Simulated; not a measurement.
`BN([SiH2]C)[SiH](C)C` + H₂ → `C[SiH2]C` + `BN[SiH2]C`  (hydrogenolysis of the Si–N bond)

Computed with an electronic-structure code on PBE0-D4/def2-TZVP structures; ΔE is electronic, products minus reactants. CCSD(T)/CBS is the MP2 limit (def2-TZVPP, def2-QZVPP) plus CCSD(T) − MP2 in def2-TZVPP, frozen cores. This one scheme is used for every species. Functionals use def2-TZVPP. Each species was taken in one conformer, which may not be the lowest.

```
      level  ΔE (kcal/mol)
LDA (SPW92)            7.3
    ωB97M-V            8.3
     B2PLYP            5.1
        PBE            3.3
```

Question: What does CCSD(T)/CBS give? (An estimate is asked.)

Answer: the program gave: +8.9 kcal/mol. The listed levels differ from it by -1.6, -0.6, -3.8, -5.6 kcal/mol.

Largest T1 diagnostic among the species: 0.012.

The D4 term adds +6.5 kcal/mol with B3LYP and +3.8 kcal/mol with PBE0; it sums over pairs of atoms, weighted by their polarisabilities, and B3LYP, whose exchange is more repulsive, gets the larger term. At CCSD(T), def2-SVP lies −4.1 kcal/mol from the extrapolated value and def2-TZVPP −0.7 kcal/mol. From BLYP to BHLYP (50 % exact exchange), in def2-TZVPP and without D4, ΔE moves by +1.8 kcal/mol.

B3LYP here is the variant with VWN-RPA as its local correlation; programs differ in this.

CCSD(T)/CBS has its own doubt, a few kJ/mol and more with outer-core shells, so smaller differences from it don't rank the levels.

Wall-clock times of runs on species here (2 to 21 atoms): PBE0-D4/def2-TZVPP single point (4 runs), 0.05 to 9 s each on 2 to 4 threads, plus one NVIDIA H100 GPU for one of the runs; PBE0-D4/def2-TZVP vibrational analysis (3 runs), 0.15 s to 3.8 min each on 2 threads. The processor was AMD EPYC 7R13 (where recorded). Some hosts and some GPUs were shared, and the program was a development build.
